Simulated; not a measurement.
Saddle point of CH9NOSi, closed shell (CH₇NSi ([CH3][SiH2][NH2]) + H₂O → CH₆OSi ([CH3][SiH2][OH]) + NH₃; bonds formed: Si1–O7, N2–H6; bonds broken: Si1–N2, H6–O7), PBE0-D4/def2-TZVP structure:

| atom | x (Å) | y (Å) | z (Å) |
| --- | --- | --- | --- |
| Si1 | -0.6226 | 0.0707 | 0.2238 |
| N2 | 0.4671 | -1.3844 | 0.7280 |
| H3 | -1.9283 | -0.3023 | -0.3920 |
| H4 | -1.1156 | 0.3302 | 1.6425 |
| C5 | 0.2234 | 1.6994 | -0.1258 |
| H6 | 0.5957 | -1.4637 | -0.4628 |
| O7 | 0.2546 | -0.7185 | -1.4583 |
| H8 | -0.0317 | -2.1223 | 1.2087 |
| H9 | 1.2813 | -1.1347 | 1.2759 |
| H10 | 1.2263 | 1.6896 | 0.3150 |
| H11 | -0.3259 | 2.5169 | 0.3466 |
| H12 | 0.3350 | 1.8825 | -1.1934 |
| H13 | -0.3592 | -1.0636 | -2.1084 |

Energies are electronic, without zero-point energy. Barriers and step energies count from the start structure reached by relaxing down the imaginary mode; all methods use the PBE0-D4 structures, on which another method's saddle can fall below an end. Basis: def2-TZVPP, with def2-QZVPP for the basis limit; cores frozen in the correlated methods. B3LYP uses VWN-RPA correlation. Extrapolation: Hartree–Fock as exp(−7.88 √X), correlation as X^−2.97.

```
      method  barrier (eV)  step energy (eV)
       SPW92         0.684            -0.233
      PBE-D4             ?            -0.290
     BLYP-D4         1.139            -0.343
   r2SCAN-D4         1.060            -0.349
      B97M-V         1.205            -0.407
     PBE0-D4             ?            -0.307
    B3LYP-D4         1.219            -0.356
  r2SCAN0-D4         1.147            -0.350
    BHLYP-D4         1.356            -0.388
CAM-B3LYP-D4         1.210            -0.368
     wB97X-V         1.191            -0.357
     wB97M-V             ?            -0.353
      B2PLYP         1.241            -0.377
    PBE-QIDH         1.173            -0.334
  RPA on PBE         1.220            -0.372
          HF         1.774            -0.481
         MP2         1.177            -0.347
        CCSD         1.323            -0.374
     CCSD(T)         1.237            -0.356
```

Q: Fill in the withheld barriers. (Judge from chemistry; the value comes from the calculation.)

A: By the calculation: wB97M-V 1.162; PBE0-D4 1.105; PBE-D4 0.985 eV. Each is the energy of the saddle less that of the start structure, by the same method.

For comparison, the barrier by CCSD(T) at an estimated basis limit (MP2 extrapolated from triple and quadruple zeta, plus CCSD(T) − MP2 in triple zeta) is 1.240 eV.

T1 diagnostic: at most 0.011.

The step is the kind of ligand exchange by which a precursor binds to a hydroxyl group, or is hydrolysed, in atomic layer deposition of oxides.

Labels in which every atom is bracketed show which atoms are joined, not bond orders.

For scale, one of the runs: CCSD(T)/def2-TZVPP, 261 basis functions, launched by `dft run in.yaml --threads 4 --pin off --events-out ev --progress --plain --max-ram 9574MiB`. Time: 2.8 min of wall clock on 4 CPU threads of an Arm Neoverse V1; the host was shared. Peak host memory: 6.3 GiB.
